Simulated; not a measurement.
Results of a calculation; reference values are marked as such.
Mt82+, configuration [Ar] 3d9 (the NIST ground configuration).

Code: a radial shooting solver on a logarithmic mesh with Libxc functionals. Model: scalar-relativistic Kohn-Sham, r2SCAN, spin-polarised, spherical densities, finite nucleus; open shells are filled with parallel spins first (spin-orbit coupling, left out, can overturn this in heavy ions); meta-GGA in the generalised Kohn-Sham scheme; Fermi nuclear charge, rms radius 6.02 fm (estimated from 0.836 A^(1/3) + 0.57 fm).

Energy parts (eV):
part                       energy
total                  -986953.22
kinetic                1326340.43
electron-nucleus      -2420265.56
Hartree                 117728.33
exchange-correlation    -10756.42

Orbitals (lengths in bohr, moments of r in powers of bohr):
orbital  occ.  eigenvalue (eV)      <r^2>      <r>
1s up       1        -185098.0  0.0001548  0.01033
1s down     1        -185098.0  0.0001548  0.01033
2s up       1        -42231.11   0.002245  0.04322
2s down     1        -42223.28   0.002244  0.04322
2p up       3        -33814.42   0.002265  0.04289
2p down     3        -33806.94   0.002264  0.04288
3s up       1        -15489.12    0.01401   0.1105
3s down     1        -15478.40    0.01402   0.1105
3p up       3        -13174.77    0.01610   0.1178
3p down     3        -13164.93    0.01611   0.1178
3d up       5        -11776.69    0.01342   0.1076
3d down     4        -11764.05    0.01343   0.1076

The highest occupied level is 3d down at -11764.1 eV. For comparison, the ionisation energy in NIST's Atomic Spectra Database is 11660 eV (theoretical). In exact Kohn-Sham theory the highest level is minus the ionisation energy, but local and semilocal functionals leave it too shallow, through self-interaction and a potential that decays too fast; potentials with the right tail come closer. Spin moment in Bohr magnetons: 1. The spin density at the nucleus is -211.7 e/bohr^3 (1s -24.4, 2s -788.7, 3s 601.4).

The run behind this took 0.15 s of wall time on one thread (processor not recorded).
